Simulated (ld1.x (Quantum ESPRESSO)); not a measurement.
## europium (Eu): PAW pseudisation with LDA (PZ), non-relativistic reference atom.

ld1.x (Quantum ESPRESSO) 7.5 was run on this input:

```
&input
   title='Eu', zed=63., rel=0, dft='PZ', iswitch=3,
   config='[Xe] 4f6 5d1 6s2 6p0',
   nld=3, rlderiv=3.75, eminld=-5.0, emaxld=5.0, deld=0.02
 /
 &inputp
   pseudotype=3, lpaw=.true., tm=.true., lloc=-2, rcloc=1.95,
   nlcc=.true., new_core_ps=.true.,
   which_augfun='BESSEL', rmatch_augfun=1.45,
   file_pseudopw='Eu.UPF', file_wfcaegen='ae.wfc', file_wfcncgen='nc.wfc', file_beta='beta', file_chi='chi', file_wfcusgen='us.wfc'
 /
6
5S  1  0   2.00   0.00  1.85  2.05  0.0
6S  2  0   2.00   0.00  1.85  2.05  0.0
5P  2  1   6.00   0.00  2.25  2.55  0.0
6P  3  1   0.00   0.00  2.25  2.55  0.0
5D  3  2   1.00   0.00  2.65  3.45  0.0
5D  3  2   0.00   0.70  2.65  3.45  0.0
 &test
   configts(1)='5s2 5p6 5d1 6s2 6p0'
 /
```

Command:

```bash
ld1.x < Eu.in > Eu.out
```

Output (shortened: banner, matrices, multipoles, cross overlaps and the repeated all-electron block are left out):

```
Program LD1 v.7.5
     --------------------------- All-electron run ----------------------------

     Eu

     atomic number is 63.00
     dft =PZ   lsd =0 sic =0 latt =0  beta=0.20 tr2=1.0E-14
     Exchange-correlation= PZ
                           (   1   1   0   0   0   0   0)
     mesh =1261 r(mesh) = 100.16965 a.u. xmin = -7.00 dx = 0.01250
     1 Ry =  13.60569312 eV

     n l     nl                  e(Ry)          e(Ha)          e(eV)
     1 0     1S 1( 2.00)     -3345.1468     -1672.5734    -45513.0405
     2 0     2S 1( 2.00)      -530.9734      -265.4867     -7224.2612
     2 1     2P 1( 6.00)      -504.9179      -252.4589     -6869.7576
     3 0     3S 1( 2.00)      -116.7780       -58.3890     -1588.8461
     3 1     3P 1( 6.00)      -105.2028       -52.6014     -1431.3568
     4 0     4S 1( 2.00)       -23.1159       -11.5580      -314.5083
     4 1     4P 1( 6.00)       -18.6242        -9.3121      -253.3956
     3 2     3D 1(10.00)       -83.5618       -41.7809     -1136.9160
     5 0     5S 1( 2.00)        -3.1399        -1.5699       -42.7200
     5 1     5P 1( 6.00)        -1.9171        -0.9585       -26.0829
     4 2     4D 1(10.00)       -10.6207        -5.3104      -144.5021
     4 3     4F 1( 6.00)        -0.9411        -0.4706       -12.8049
     5 2     5D 1( 1.00)        -0.2604        -0.1302        -3.5425
     6 0     6S 1( 2.00)        -0.2846        -0.1423        -3.8718
     6 1     6P 1( 0.00)        -0.1108        -0.0554        -1.5070

     final scf error:  3.1E-16 reached in  27 iterations

     Etot =  -20838.891839 Ry,  -10419.445919 Ha, -283527.567378 eV

     Ekin =   20829.914948 Ry,   10414.957474 Ha,  283405.430563 eV
     Encl =  -49432.838498 Ry,  -24716.419249 Ha, -672568.030801 eV
     Eh   =    8215.962320 Ry,    4107.981160 Ha,  111783.862039 eV
     Exc  =    -451.930609 Ry,    -225.965304 Ha,   -6148.829179 eV

     normalization and overlap integrals

     s(1S/1S) =  1.000000  <r> =   0.0241  <r2> =    0.0008  r(max) =   0.0161
     s(2S/2S) =  1.000000  <r> =   0.1027  <r2> =    0.0124  r(max) =   0.0880
     s(2P/2P) =  1.000000  <r> =   0.0871  <r2> =    0.0092  r(max) =   0.0685
     s(3S/3S) =  1.000000  <r> =   0.2658  <r2> =    0.0805  r(max) =   0.2452
     s(3P/3P) =  1.000000  <r> =   0.2554  <r2> =    0.0754  r(max) =   0.2304
     s(4S/4S) =  1.000000  <r> =   0.5998  <r2> =    0.4057  r(max) =   0.5595
     s(4P/4P) =  1.000000  <r> =   0.6142  <r2> =    0.4288  r(max) =   0.5666
     s(3D/3D) =  1.000000  <r> =   0.2270  <r2> =    0.0605  r(max) =   0.1839
     s(5S/5S) =  1.000000  <r> =   1.4454  <r2> =    2.3502  r(max) =   1.2929
     s(5P/5P) =  1.000000  <r> =   1.6267  <r2> =    3.0064  r(max) =   1.4111
     s(4D/4D) =  1.000000  <r> =   0.6514  <r2> =    0.4918  r(max) =   0.5737
     s(4F/4F) =  1.000000  <r> =   0.8495  <r2> =    0.9328  r(max) =   0.5737
     s(5D/5D) =  1.000000  <r> =   2.6821  <r2> =    8.7662  r(max) =   1.9530
     s(6S/6S) =  1.000000  <r> =   4.2407  <r2> =   20.3974  r(max) =   3.6034
     s(6P/6P) =  1.000000  <r> =   5.5946  <r2> =   35.8769  r(max) =   4.6850

     ------------------------ End of All-electron run ------------------------

     --------------------- Generating PAW atomic setup --------------------

      Generating local potential from pseudized AE potential:
      Matching radius rcloc =   1.9500
      Enforcing V''(0)=0 (lloc=-2)

      Local pseudo, rcloc= 1.929 Estimated cut-off energy=     8.55 Ry

      Computing core charge for nlcc:

       r > 1.06 : true rho core
      Core charge pseudized with two Bessel functions
      Integrated core pseudo-charge :  23.45
      Wfc-us  5S rcutus= 2.028  Estimated cut-off energy=    12.93 Ry
      Wfc-us  6S rcutus= 2.028  Estimated cut-off energy=    24.60 Ry
      Wfc-us  5P rcutus= 2.539  Estimated cut-off energy=    13.23 Ry
      Wfc-us  6P rcutus= 2.539  Estimated cut-off energy=    24.39 Ry
      Wfc-us  5D rcutus= 3.428  Estimated cut-off energy=     9.92 Ry
      Wfc-us  5D rcutus= 3.428  Estimated cut-off energy=    18.10 Ry

     Required augmentation: BESSEL   radius:    1.450000
     Suggested rho cutoff for augmentation:  46.26 Ry

     Estimated PAW energy = -508.465568 Ryd

     ------------------- End of pseudopotential generation -------------------

     Computing logarithmic derivative in   3.76457
     Computing logarithmic derivative in   3.76457
     Computing the partial wave expansion
     R is outside the sphere for l=    0 j= 0.00
     R is outside the sphere for l=    0 j= 0.00
     R is outside the sphere for l=    1 j= 0.00
     R is outside the sphere for l=    1 j= 0.00
     R is outside the sphere for l=    2 j= 0.00
     R is outside the sphere for l=    2 j= 0.00

     ---------------------- Testing the pseudopotential ----------------------

     Eu

     atomic number is 63.00   valence charge is 11.00
     dft = SLA  PZ   NOGX NOGC   lsd =0 sic =0 latt =0  beta=0.20 tr2=1.0E-14
     mesh =1261 r(mesh) = 100.16965 xmin = -7.00 dx = 0.01250

     n l     nl             e AE (Ry)        e PS (Ry)    De AE-PS (Ry)
     1 0     5S   1( 2.00)       -3.13986       -3.13986        0.00000
     2 1     5P   1( 6.00)       -1.91706       -1.91706       -0.00000
     3 2     5D   1( 1.00)       -0.26037       -0.26036       -0.00000
     2 0     6S   1( 2.00)       -0.28457       -0.28457        0.00000
     3 1     6P   1( 0.00)       -0.11076       -0.11076        0.00000

     eps = 6.4E-15  iter =  5

     Etot =  -20838.891839 Ry,  -10419.445919 Ha, -283527.567378 eV
     Etotps =  -508.465577 Ry,    -254.232788 Ha,   -6918.026602 eV

     Ekin =     128.588932 Ry,      64.294466 Ha,    1749.541552 eV
     Encl =    -239.003356 Ry,    -119.501678 Ha,   -3251.806317 eV
     Ehrt =      53.879485 Ry,      26.939742 Ha,     733.067732 eV
     Ecxc =    -451.930638 Ry,    -225.965319 Ha,   -6148.829569 eV
     (Ecc =     -66.386955 Ry,     -33.193478 Ha,    -903.240539 eV)

     ---------------------- End of pseudopotential test ----------------------
```

The ghost test of this file was not conclusive. Its overlap operator is not positive definite in a basis up to 400 Ry (lowest eigenvalue p -0.04, d -5.13), so the file is unfit for use: the generalised eigenproblem breaks down once the basis is large enough, and its test numbers describe a broken file.

Generation and configuration tests took about 3.6 s on one core of a shared server CPU.

Transferability test of the new file with ld1.x, input:

```
&input
   title='Eu', zed=63., rel=0, dft='PZ', iswitch=2,
   config='[Xe] 4f6 5d1 6s2 6p0'
 /
 &test
   file_pseudo='Eu.UPF', nconf=8,
   configts(1)='5s2 5p6 5d1 6s2 6p0',
   configts(2)='5s2 5p6 5d1 6s1 6p0',
   configts(3)='5s2 5p6 5d1 6s0 6p0',
   configts(4)='5s2 5p6 5d0 6s0 6p0',
   configts(5)='5s2 5p6 5d1 6s0 6p1',
   configts(6)='5s2 5p6 5d1.5 6s1.5 6p0',
   configts(7)='5s2 5p6 5d1 6s0 6p2',
   configts(8)='5s2 5p6 5d1 6s1.5 6p0'
 /
```

```bash
ld1.x < Eu.test.in > Eu.test.out
```

Pseudopotential blocks of its output, shortened (energy terms left out):

```
     ---------------------- Testing the pseudopotential ----------------------

     n l     nl             e AE (Ry)        e PS (Ry)    De AE-PS (Ry)
     1 0     5S   1( 2.00)       -3.13986       -3.13986        0.00000
     2 1     5P   1( 6.00)       -1.91706       -1.91706       -0.00000
     3 2     5D   1( 1.00)       -0.26037       -0.26036       -0.00000
     2 0     6S   1( 2.00)       -0.28457       -0.28457        0.00000
     3 1     6P   1( 0.00)       -0.11076       -0.11076        0.00000

     eps = 6.4E-15  iter =  5

     Etot =  -20838.891839 Ry,  -10419.445919 Ha, -283527.567378 eV
     Etotps =  -508.465577 Ry,    -254.232788 Ha,   -6918.026602 eV

     ---------------------- End of pseudopotential test ----------------------

          ---------------------- Testing the pseudopotential ----------------------

     n l     nl             e AE (Ry)        e PS (Ry)    De AE-PS (Ry)
     1 0     5S   1( 2.00)       -3.59014       -3.60211        0.01197  !
     2 1     5P   1( 6.00)       -2.36594       -2.37623        0.01030  !
     3 2     5D   1( 1.00)       -0.68422       -0.68782        0.00360
     2 0     6S   1( 1.00)       -0.64780       -0.65010        0.00231
     3 1     6P   1( 0.00)       -0.42935       -0.43089        0.00153

     eps = 2.0E-15  iter = 16

     Etot =  -20838.429235 Ry,  -10419.214618 Ha, -283521.273343 eV
     Etotps =  -508.002109 Ry,    -254.001054 Ha,   -6911.720798 eV
     dEtot_ae =       0.462603 Ry
     dEtot_ps =       0.463468 Ry,   Delta E=      -0.000865 Ry

     ---------------------- End of pseudopotential test ----------------------

          ---------------------- Testing the pseudopotential ----------------------

     n l     nl             e AE (Ry)        e PS (Ry)    De AE-PS (Ry)
     1 0     5S   1( 2.00)       -4.11173       -4.15391        0.04218  !
     2 1     5P   1( 6.00)       -2.88410       -2.92118        0.03708  !
     3 2     5D   1( 1.00)       -1.16381       -1.17571        0.01189  !
     2 0     6S   1( 0.00)       -1.03054       -1.04436        0.01382  !
     3 1     6P   1( 0.00)       -0.76405       -0.77562        0.01157  !

     eps = 1.6E-15  iter = 18

     Etot =  -20837.588512 Ry,  -10418.794256 Ha, -283509.834716 eV
     Etotps =  -507.155076 Ry,    -253.577538 Ha,   -6900.196327 eV
     dEtot_ae =       1.303327 Ry
     dEtot_ps =       1.310501 Ry,   Delta E=      -0.007174 Ry

     ---------------------- End of pseudopotential test ----------------------
```

The test run then stopped with an error in new_paw_hamiltonian: “negative rho”.
